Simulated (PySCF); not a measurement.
**Computed properties of In(H)3(PH3) (H6InP), SMILES P.[InH3] (of its parts, which are bonded in the computed structure), neutral, multiplicity 1**

In(H)3(PH3) (H6InP), SMILES P.[InH3] (of its parts, which are bonded in the computed structure), neutral, multiplicity 1. Geometry: B3LYP-D3(BJ)/def2-TZVP. The def2 effective core potentials stand for the cores of In; spin–orbit coupling is left out. The values are those of a single conformer. All values are computed for the isolated molecule unless a solvent is named; none is compared with measurement here.

**Structure.** The optimised structure has C3v symmetry. All 18 harmonic modes at B3LYP-D3(BJ)/def2-TZVP (PySCF) are real, so it is a minimum.

**Vibrations.** The strongest infrared lines (harmonic, unscaled, degenerate partners summed) lie at 597 cm⁻¹ (643 km/mol, H 99 %), 1759 cm⁻¹ (637 km/mol, H 99 %), 1000 cm⁻¹ (80 km/mol, H 92 %). The softest mode is at 87 cm⁻¹ and the zero-point energy is 27.3 kcal/mol.

**Electronic structure.** B3LYP/def2-TZVPD (PySCF) places the frontier levels at -7.43 and -0.91 eV, a gap of 6.52 eV, and gives a dipole moment of 3.52 D and a mean polarisability of 76.8 bohr³.

**Excitations.** TDA-PBE0/def2-SVPD (PySCF) has S1 at 5.87 eV (211 nm, f = 0.000, dark); the most intense of the 10 singlets computed lies at 7.42 eV (f = 0.62). Strengths of degenerate partners are summed. T1 (TDA) is at 5.48 eV, 0.39 eV under S1. No vertical singlet excitation falls in the visible range (under 3.1 eV).
